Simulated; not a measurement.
One start relaxed at several levels (unnamed code in def2-TZVP; the program runs unrestricted): VO, multiplicity 6.

```xyz
2

V     -0.0067     0.0155    -0.9970
O      0.0067    -0.0155     0.9970
```
Charge 0, spin multiplicity 6.

Bonds are judged by distance (1.2 times the sum of covalent radii, 1.32 for bridging hydrogen, 1.5 where pieces are held stiffly; atoms across a flat four-ring of two O, N, S or halogen bridges, and doubly bridged s-block atoms, are not joined).

The multiplicity alone is fixed; the levels may sit in different spatial states.

| level | first stationary point | lowering from it (kcal/mol) | final structure | point group | O–V bonds (Å) | lowest mode (cm⁻¹) | rough cost (core-s, shared machine) |
|---|---|---|---|---|---|---|---|
| PBE | minimum | 0.0 | same bonds | C∞v | 1.868 | 645 | 50 |
| r2SCAN | minimum | 0.0 | same bonds | C∞v | 1.868 | 652 | 100 |
| B3LYP (VWN5) | minimum | 0.0 | same bonds | C∞v | 1.881 | 639 | 60 |
| PBE0 | minimum | 0.0 | same bonds | C∞v | 1.866 | 656 | 50 |

At the end point <S²> = 8.76.
PBE: At this level the state lies 77.6 kcal/mol above the end found at multiplicity 4.
r2SCAN: At this level the state lies 65.4 kcal/mol above the end found at multiplicity 4.
B3LYP (VWN5): At this level the state lies 63.3 kcal/mol above the end found at multiplicity 4.
PBE0: At this level the state lies 60.8 kcal/mol above the end found at multiplicity 4.
